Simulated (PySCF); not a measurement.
Calculation: PySCF with PBE-D3(BJ)/def2-TZVP // PBE0-D3(BJ)/def2-TZVP. Gas-phase values, no solvent. Excitations are Tamm–Dancoff values on a coarser integration grid. The basis has no diffuse functions, so Rydberg states are missing or too high.

Reference species (SMILES): `C/[SiH]=[SiH]/[SiH3]` (neutral, multiplicity 1).

```yaml
dipole_moment: 1.63 D
S1 oscillator strength: 0.004
brightest of the four lowest singlets (TDA): 4.19 eV
LUMO: -2.36 eV
```

Changed species: `C1[SiH2][SiH2][SiH2]1`.

Q: What does the change do to the dipole moment, S1 oscillator strength, brightest of the four lowest singlets (TDA) and LUMO?

A: the dipole moment falls by 0.98 D, to 0.65 D; the S1 oscillator strength is nearly the same; the brightest of the four lowest singlets (TDA) rises by 1.05 eV, to 5.24 eV; the LUMO goes up by 0.70 eV, to -1.66 eV.
